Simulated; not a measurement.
All-electron atom: Th IV in [Rn] 5f1. Calculated with a radial shooting solver on a logarithmic mesh with Libxc functionals: scalar-relativistic Kohn-Sham, PBEsol, spin-polarised, spherical densities, point nucleus; open shells are filled with parallel spins first (spin-orbit coupling, left out, can overturn this in heavy ions).

Unscreened Slater integrals over Kohn-Sham orbitals (hartree). They are taken over the spin-up orbitals.

integral      value
F0(5f,5f)   0.58021
F2(5f,5f)   0.28481
F4(5f,5f)   0.18352
F6(5f,5f)   0.13371
F0(5f,6p)   0.51624
F2(5f,6p)   0.24719
G2(5f,6p)   0.18842
G4(5f,6p)   0.13556
F0(5f,6s)   0.57838
G3(5f,6s)   0.20158
F0(5f,5d)   0.70561
F2(5f,5d)   0.31363
F4(5f,5d)   0.19563
G1(5f,5d)   0.35502
G3(5f,5d)   0.21743
G5(5f,5d)   0.15435
F0(6p,6p)   0.48207
F2(6p,6p)   0.26515
F0(6p,6s)   0.52314
G1(6p,6s)   0.32946
F0(6p,5d)   0.58561
F2(6p,5d)   0.19804
G1(6p,5d)  0.061248
G3(6p,5d)  0.057836
F0(6s,6s)   0.58307
F0(6s,5d)   0.68502
G2(6s,5d)   0.12300
F0(5d,5d)   0.96393
F2(5d,5d)   0.51117
F4(5d,5d)   0.34747

Derived for the open shells (J is the average intra-shell exchange parameter used in DFT+U). 5f: F4/F2 = 0.644, F6/F2 = 0.469, J = (286 F2 + 195 F4 + 250 F6)/6435 = 0.02341 hartree.

Time and hardware: the calculation behind this needed 0.47 s on one thread (processor not recorded).
